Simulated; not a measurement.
Species: the barium ion Ba4+. Configuration: [Kr] 4d10 5s2 5p4.

All-electron calculation, scalar-relativistic Kohn-Sham, r2SCAN, spin-unpolarised, spherical densities, finite nucleus; meta-GGA in the generalised Kohn-Sham scheme; Fermi nuclear charge, rms radius 4.8378 fm. Program: a radial shooting solver on a logarithmic mesh with Libxc functionals.

Energy parts (eV):
| part | energy |
|---|---|
| total | -221298.84 |
| kinetic | 233619.44 |
| electron-nucleus | -533380.89 |
| Hartree | 83818.25 |
| exchange-correlation | -5355.64 |

Orbitals (lengths in bohr, moments of r in powers of bohr; r(max) is where P^2 peaks; r(90%) holds 90 % of the orbital's charge):
1s: occ. 2; eigenvalue (eV) -37361.15; r(max) 0.01642; <r> 0.02558; <r^4> 2.078e-06; r(90%) 0.0461
2s: occ. 2; eigenvalue (eV) -5957.814; r(max) 0.09283; <r> 0.1097; <r^4> 0.0003469; r(90%) 0.170
2p: occ. 6; eigenvalue (eV) -5343.491; r(max) 0.07464; <r> 0.09620; <r^4> 0.0002529; r(90%) 0.157
3s: occ. 2; eigenvalue (eV) -1296.424; r(max) 0.2659; <r> 0.2914; <r^4> 0.01428; r(90%) 0.428
3p: occ. 6; eigenvalue (eV) -1098.280; r(max) 0.2603; <r> 0.2895; <r^4> 0.01498; r(90%) 0.434
3d: occ. 10; eigenvalue (eV) -810.8432; r(max) 0.2154; <r> 0.2665; <r^4> 0.01273; r(90%) 0.417
4s: occ. 2; eigenvalue (eV) -288.9521; r(max) 0.6250; <r> 0.6739; <r^4> 0.3816; r(90%) 0.968
4p: occ. 6; eigenvalue (eV) -224.6137; r(max) 0.6533; <r> 0.7148; <r^4> 0.5052; r(90%) 1.04
4d: occ. 10; eigenvalue (eV) -130.7959; r(max) 0.6943; <r> 0.7973; <r^4> 0.8907; r(90%) 1.20
5s: occ. 2; eigenvalue (eV) -71.0247; r(max) 1.451; <r> 1.584; <r^4> 11.22; r(90%) 2.26
5p: occ. 4; eigenvalue (eV) -54.3147; r(max) 1.615; <r> 1.777; <r^4> 18.05; r(90%) 2.54
4f: occ. 0; eigenvalue (eV) -34.7532; r(max) 0.7952; <r> 1.187; <r^4> 7.201; r(90%) 2.01
6s: occ. 0; eigenvalue (eV) -25.4698; r(max) 3.147; <r> 3.324; <r^4> 214.7; r(90%) 4.72

The highest occupied level is 5p at -54.315 eV. The electron density at the nucleus is 3.342e+05 e/bohr^3 (large components only). The density falls to 0.001 e/bohr^3 at r = 3.38 bohr.

The run behind this needed 0.14 s of wall time on one thread (processor not recorded).
